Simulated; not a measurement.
Consider the ligand exchange at the Si–C bond: `N#C[Si](F)(Cl)Cl` + `S[SiH2]Cl` → `F[Si](Cl)(Cl)S[SiH2]Cl` + `C#N`.

Isolated molecules relaxed with PBE0-D4/def2-TZVP; ΔE leaves out vibrations. CBS: MP2 limit from def2 TZ/QZ plus the TZ coupled-cluster correction, frozen cores. This one scheme is used for every species. One conformer a species, not always the lowest.

```
                 species  CCSD(T)/CBS(def2) energy (Eh)
      `N#C[Si](F)(Cl)Cl`                    -1401.34551
             `S[SiH2]Cl`                    -1148.50980
`F[Si](Cl)(Cl)S[SiH2]Cl`                    -2456.54992
                   `C#N`                      -93.32098
```

Work out ΔE.

ΔE = (-2456.54992) + (-93.32098) − (-1401.34551) − (-1148.50980) = -0.01559 Eh = -40.9 kJ/mol.

Largest T1 diagnostic among the species: 0.014.

The D4 term adds −16.5 kJ/mol with B3LYP and −9.2 kJ/mol with PBE0; it sums over pairs of atoms, weighted by their polarisabilities, and B3LYP, whose exchange is more repulsive, gets the larger term. In def2-TZVPP, CCSD(T) changes the Hartree–Fock value by −11.6 kJ/mol (the triples alone add −2.7 kJ/mol) and MP2 changes it by −17.1 kJ/mol.

B3LYP here is the variant with VWN-RPA as its local correlation; programs differ in this.

Wall-clock times of runs on species here (3 to 9 atoms): PBE0-D4/def2-TZVPP single point (4 runs), 0.3 to 9 s each on 2 to 4 threads, plus one NVIDIA H100 GPU for one of the runs; PBE0-D4/def2-TZVP vibrational analysis (3 runs), 3.6 to 75 s each on 2 to 4 threads. The processor was AMD EPYC 7R13 (where recorded). Some hosts and some GPUs were shared, so the times are rough. The program was a development build.
